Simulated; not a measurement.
Reactions of `C[SiH2][SnH2][CH3]`.

Program: an electronic-structure code. Geometries: PBE0-D4/def2-TZVP. ΔE: electronic, gas phase. CCSD(T)/CBS adds triple-zeta CCSD(T) − MP2 to the extrapolated MP2 energy (def2 sets, frozen cores). This one scheme is used for every species. DFT in def2-TZVPP. B3LYP here is the variant with VWN-RPA as its local correlation; programs differ in this. def2 core potentials past Kr. For Ga, In, Se, Sn outer-core shells are correlated without core-valence functions, which leaves a few kJ/mol of doubt a bond. Scalar relativity is left out up to krypton. One conformer a species, not always the lowest.

| reaction | ωB97X-V (eV) | B3LYP-D4 (eV) | B2PLYP (eV) |
| --- | --- | --- | --- |
| `C[SiH2][SnH2][CH3]` + `O[Si](S)(S)Cl` → `[CH3][SnH2][SiH2]S` + `C[Si](O)(S)Cl` | -0.12 | -0.12 | -0.12 |
| `C[SiH2][SnH2][CH3]` + `O=CCCl` → `C[SiH2]C=O` + `[CH3][SnH2][CH2]Cl` | 0.53 | 0.52 | 0.51 |
| `C[SiH2][SnH2][CH3]` + `[Cl][InH2]` → `[CH3][SnH2][SiH2][InH][Cl]` + CH₄ | -0.60 | -0.69 | -0.64 |
| `C[SiH2][SnH2][CH3]` + `O=C[SeH]` → `C[SiH2][Se]C=O` + `[CH3][SnH3]` | -0.41 | -0.39 | -0.41 |
| `C[SiH2][SnH2][CH3]` + `S[SiH2][GaH2]` → `C[SiH2]S[SiH2][GaH2]` + `[CH3][SnH3]` | -0.50 | -0.48 | -0.42 |
| `C[SiH2][SnH2][CH3]` + `[CH3][AlH2]` → `[CH3][SnH2][CH2][AlH2]` + `C[SiH3]` | 0.28 | 0.31 | 0.27 |
| `C[SiH2][SnH2][CH3]` + `N=C=O` → `[CH3][SnH2][N]=C=O` + `C[SiH3]` | -0.37 | -0.31 | -0.39 |
| `C[SiH2][SnH2][CH3]` + `CC(C)[NH][InH][Cl]` → `[CH3][SnH2][SiH2][InH][Cl]` + `CNC(C)C` | 0.35 | 0.31 | 0.40 |
| `C[SiH2][SnH2][CH3]` + `OC(F)CF` → `[CH3][SnH2][CH2]F` + `C[SiH2]C(O)F` | 0.75 | 0.71 | 0.73 |
| `C[SiH2][SnH2][CH3]` + `C=NB(F)F` → `C=[N][SnH2][CH3]` + `C[SiH2]B(F)F` | 1.15 | 1.24 | 1.19 |

(1) Give the CCSD(T)/CBS values in the same order. (Best estimate.)

Largest T1 diagnostic: 0.018, for `N=C=O`.

## Answers

(1) The calculation gave: -0.13, 0.49, -0.70, -0.40, -0.48, 0.22, -0.34, 0.43, 0.75, 1.16 eV.

Wall times of runs on species here (4 to 16 atoms): PBE0-D4/def2-TZVPP single point (28 runs), 0.25 to 12 s each on 2 to 4 threads, plus one NVIDIA H100 GPU for 4 of the runs; PBE0-D4/def2-TZVP vibrational analysis (18 runs), 1.7 s to 3.5 min each on 2 to 4 threads, plus one NVIDIA H100 GPU for 3 of the runs. They ran on various AMD EPYC, Arm Neoverse and Intel Xeon processors (where recorded). Some hosts and some GPUs were shared with other jobs. The program was a development build.
